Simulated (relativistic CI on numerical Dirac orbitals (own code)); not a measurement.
# Level scheme of Md66+

Calculated at this level of theory: Dirac-Coulomb-Breit CI, separate exchange-only KLI orbitals for each configuration, model QED (radiative potential, 1s self-energy scaled to tabulated hydrogen-like ionisation energies), unscaled Slater integrals (own radial code, finite nucleus).

CI space (outside the closed core [Ar] 3d10): 4s²4p⁵, 4s²4p⁴4d, 4s4p⁶, 4s²4p⁴4f, 4s4p⁵4d, 4s4p⁵4f, 4s²4p³4d4f, 4s4p⁴4d², 4p⁶4d, 4p⁶4f, 4s4p⁴4f², 4s²4p⁴5s, 4p⁵4d4f, 4s²4p³4f5s, 4s²4p⁴5p, 4s4p⁴4d5s, 4p⁶5s, 4s²4p⁴5d, 4s4p⁵5s, 4s²4p⁴5f, 4s²4p⁴5g, 4s4p⁵5p, 4p⁵4f5s, 4s4p⁵5d, 4s²4p⁴6s, 4s4p⁵5f, 4s²4p⁴6p, 4s²4p³4d², 4s²4p²4d³, 4s²4p²4d²4f, 4s4p³4d³, 4s4p³4d²4f, 4s²4p²4d²5s, 4p⁵4d², 4p⁴4d³, 4p⁴4d²4f, 4p⁴4d²5s, 4p⁵4d5s, 4p⁴4d4f5s, 4p⁴4d5s², 4s²4p³5s², 4s²4p²4d5s², 4s²4p²4f5s², 4s4p³4d5s², 4s4p³4f5s². Double excitations out of closed p, d and f shells are left out; levels of such configurations are missing from the list, as are those of other unlisted configurations, and high levels can miss mixing partners. These lack a partner that the ground configuration has and come out too high: 4s²4p⁴5p, 4s²4p⁴5d, 4s4p⁵5s, 4s²4p⁴5f, 4s²4p⁴5g.

The lowest level is 4s²4p⁵ ²P°3/2, with 99 % of that term; Hund's rules for 4s²4p⁵ give ²P° with J = 3/2, in agreement.

```csv
No.,Configuration,Term,J,E (Ry),%,Next component (%),jj configuration (%)
1,4s²4p⁵,²P°,3/2,0.0000,99,,4p3/2^3 (99)
2,4p⁴(3P)4d,⁴D,3/2,18.3438,34,33 ²D,4p3/2^2 4d3/2 (99)
3,4p⁴(3P)4d,⁴D,5/2,18.7488,34,26 ²F,4p3/2^2 4d3/2 (98)
4,4p⁴(3P)4d,⁴P,1/2,18.7737,52,25 ²P,4p3/2^2 4d3/2 (99)
5,4p⁴(3P)4d,²F,7/2,18.8933,37,29 ²G,4p3/2^2 4d3/2 (99)
6,4p⁴(1S)4d,²D,3/2,19.9076,65,18 ⁴F,4p3/2^2 4d3/2 (99)
7,4p⁴(1D)4d,²F,7/2,25.7454,49,41 ⁴D,4p3/2^2 4d5/2 (99)
8,4p⁴(3P)4d,⁴F,9/2,25.8543,67,32 ²G,4p3/2^2 4d5/2 (100)
9,4p⁴(3P)4d,²P,1/2,26.3729,61,21 ²S,4p3/2^2 4d5/2 (99)
10,4p⁴(1S)4d,²D,5/2,27.3716,56,21 ⁴P,4p3/2^2 4d5/2 (99)
11,4p⁴(3P)4d,²P,3/2,28.0125,43,33 ²D,4p3/2^2 4d5/2 (98)
12,4p⁴(3P)4d,²D,5/2,28.4012,61,17 ⁴D,4p3/2^2 4d5/2 (97)
13,4p³(2P°)4d²(3F),⁴F°,3/2,37.4915,28,25 ²D°,4p3/2 4d3/2^2 (99)
14,4s²4p⁵,²P°,1/2,37.5316,98,1 4s²4p³4d² ²P°,4p1/2 4p3/2^4 (98)
15,4s²4p³4d²,²F°,5/2,37.9151,23,23 ⁴F°,4p3/2 4d3/2^2 (98)
16,4p³(2P°)4d²(3F),⁴D°,1/2,37.9220,47,27 ²P°,4p3/2 4d3/2^2 (98)
17,4p³(2P°)4d²(3F),²G°,7/2,38.0060,26,21 ²F°,4p3/2 4d3/2^2 (99)
18,4p³(2P°)4d²(1S),²P°,3/2,39.1139,23,19 ²D°,4p3/2 4d3/2^2 (98)
19,4p³(2P°)4d²(3F),⁴G°,9/2,44.8012,32,17 ²G°,4p3/2 4d3/2 4d5/2 (99)
20,4s²4p³4d²,²F°,7/2,44.9837,22,19 ⁴F°,4p3/2 4d3/2 4d5/2 (97)
21,4p³(2P°)4d²(3P),⁴D°,5/2,45.4885,26,22 ⁴P°,4p3/2 4d3/2 4d5/2 (98)
22,4p³(2P°)4d²(3F),²F°,5/2,45.5700,25,16 ⁴D°,4p3/2 4d3/2 4d5/2 (92)
23,4p³(2P°)4d²(3F),⁴D°,3/2,45.5927,33,17 ²D°,4p3/2 4d3/2 4d5/2 (95)
24,4p³(2D°)4d²(3P),⁴P°,1/2,45.5996,41,21 ²S°,4p3/2 4d3/2 4d5/2 (97)
25,4p³(2P°)4d²(1G),²H°,11/2,45.6783,41,32 ⁴G°,4p3/2 4d3/2 4d5/2 (98)
26,4p³(2P°)4d²(1G),²F°,7/2,45.8327,29,26 ²G°,4p3/2 4d3/2 4d5/2 (90)
27,4p³(2P°)4d²(1G),²G°,9/2,46.1720,26,17 ²H°,4p3/2 4d3/2 4d5/2 (66)
28,4p³(2P°)4d²(3F),²G°,7/2,46.4982,18,17 ⁴F°,4p3/2 4d3/2 4d5/2 (87)
29,4p³(2P°)4d²(3P),²D°,5/2,46.7220,23,23 ²F°,4p3/2 4d3/2 4d5/2 (92)
30,4p³(2P°)4d²(3P),²P°,3/2,46.9840,22,16 ⁴P°,4p3/2 4d3/2 4d5/2 (95)
31,4p³(2P°)4d²(1G),²F°,5/2,47.1513,28,19 ²D°,4p3/2 4d3/2 4d5/2 (82)
32,4p³(2D°)4d²(3P),⁴F°,3/2,47.3783,25,24 ²D°,4p3/2 4d3/2 4d5/2 (93)
33,4p³(2P°)4d²(3P),²P°,1/2,47.6306,37,29 ⁴D°,4p3/2 4d3/2 4d5/2 (80)
34,4p⁴(1D)4f,²F°,5/2,48.0882,40,35 ⁴F°,4p3/2^2 4f5/2 (90)
35,4p⁴(1D)4f,²D°,3/2,48.2827,35,32 ⁴D°,4p3/2^2 4f5/2 (88)
36,4p⁴(3P)4f,⁴D°,1/2,48.6180,52,26 ²P°,4p3/2^2 4f5/2 (78)
37,4p⁴(3P)4f,⁴F°,7/2,48.8114,35,18 ²G°,4p3/2^2 4f5/2 (70)
38,4p⁴(3P)4f,²G°,9/2,49.5208,22,21 ⁴G°,4p3/2^2 4f5/2 (65)
39,4p⁴(1S)4f,²F°,5/2,49.9662,45,17 ⁴D°,4p3/2^2 4f5/2 (67)
40,4p⁴(3P)4f,⁴G°,11/2,50.2055,60,29 ²H°,4p3/2^2 4f7/2 (90)
41,4p⁴(1D)4f,²G°,9/2,50.3237,49,38 ⁴F°,4p3/2^2 4f7/2 (96)
42,4p⁴(3P)4f,²D°,3/2,50.8584,48,30 ²P°,4p3/2^2 4f7/2 (97)
43,4p⁴(3P)4f,²F°,7/2,50.9059,57,12 ²G°,4p3/2^2 4f7/2 (81)
44,4p⁴(3P)4f,²D°,5/2,51.1059,37,25 ²F°,4p3/2^2 4f7/2 (68)
45,4s4p⁶,²S,1/2,51.5559,87,5 4s²4p⁴4d ²S,4s (87)
46,4p⁴(1S)4f,²F°,7/2,51.6617,51,19 ⁴D°,4p3/2^2 4f7/2 (89)
47,4p³(2P°)4d²(3F),⁴G°,11/2,53.2379,37,23 ²H°,4p3/2 4d5/2^2 (89)
48,4p³(2P°)4d²(1D),²F°,7/2,53.7286,27,27 ⁴D°,4p3/2 4d5/2^2 (88)
49,4p³(2P°)4d²(1D),²D°,5/2,53.7337,25,19 ²F°,4p3/2 4d5/2^2 (84)
50,4p³(2P°)4d²(3F),⁴F°,9/2,54.0336,40,26 ²G°,4p3/2 4d5/2^2 (97)
51,4p³(2P°)4d²(1D),²P°,1/2,54.5949,48,21 ⁴D°,4p3/2 4d5/2^2 (97)
52,4p³(2P°)4d²(1S),²P°,3/2,55.2585,33,22 ²D°,4p3/2 4d5/2^2 (99)
53,4p⁴(3P)4d,⁴D,1/2,55.2927,80,15 ²P,4p1/2 4p3/2^3 4d3/2 (98)
54,4p³(2P°)4d²(3F),²D°,5/2,55.6677,28,22 ²F°,4p3/2 4d5/2^2 (96)
55,4p⁴(3P)4d,⁴F,3/2,55.8814,35,31 ⁴D,4p1/2 4p3/2^3 4d3/2 (98)
56,4p³(2P°)4d²(3F),²F°,7/2,56.0299,30,21 ⁴D°,4p3/2 4d5/2^2 (90)
57,4p⁴(3P)4d,⁴F,5/2,56.2424,49,37 ²F,4p1/2 4p3/2^3 4d3/2 (99)
58,4p³(2P°)4d²(1S),²P°,3/2,56.3284,30,27 ²D°,4p3/2 4d5/2^2 (97)
59,4p⁴(1D)4d,²G,7/2,56.3411,59,24 ²F,4p1/2 4p3/2^3 4d3/2 (99)
60,4p²(3P)4d³(2D),⁴F,3/2,57.2586,33,24 ²D,4p1/2^2 4d3/2^3 (99)
61,4p⁴(3P)4d,²D,5/2,58.2092,44,30 ²F,4p1/2 4p3/2^3 4d3/2 (98)
62,4p⁴(1D)4d,²P,3/2,58.3327,37,30 ²D,4p1/2 4p3/2^3 4d3/2 (98)
63,4p⁴(1D)4d,²P,1/2,58.4926,33,28 ⁴P,4p1/2 4p3/2^3 4d3/2 (89)
64,4p⁴(3P)4d,⁴D,7/2,62.9220,46,37 ⁴F,4p1/2 4p3/2^3 4d5/2 (99)
65,4p⁴(3P)4d,²P,3/2,63.3898,50,21 ⁴P,4p1/2 4p3/2^3 4d5/2 (99)
66,4p⁴(1D)4d,²G,9/2,63.6181,67,32 ⁴F,4p1/2 4p3/2^3 4d5/2 (99)
67,4p⁴(3P)4d,²F,5/2,63.6356,46,18 ⁴P,4p1/2 4p3/2^3 4d5/2 (99)
68,4p⁴(1D)4d,²D,5/2,63.9498,50,32 ⁴P,4p1/2 4p3/2^3 4d5/2 (99)
69,4p⁴(1D)4d,²F,7/2,64.4055,73,15 ⁴F,4p1/2 4p3/2^3 4d5/2 (99)
70,4p²(1S)4d³(4F),⁴F,5/2,64.7357,30,17 ⁶G,4p1/2^2 4d3/2^2 4d5/2 (89)
```

Energies count from the lowest computed level; ° marks odd parity. Percentages are summed over parent terms; the parents shown are those of the largest component, closed shells are left out there. Filled j subshells are mostly left out of the jj labels.

The mean weight of the leading LS term, summed over parents, in these 70 levels is 43 %, and that of the leading jj configuration (from the same eigenvectors) 93 %, so jj coupling describes them better and the LS labels are nominal.

At this charge energies of transitions that change n are usually good to better than 1 %, and those within a shell (Δn = 0) to a few per cent.

LS names give the leading component of a level, which can be under half, so a name can repeat, a term be missing and a line seem to break the LS rules.

Timing: the run behind this took 21 s (wall time) on one thread of Intel Xeon Platinum 8223CL (Skylake/Cascade Lake). The host was shared with other jobs.
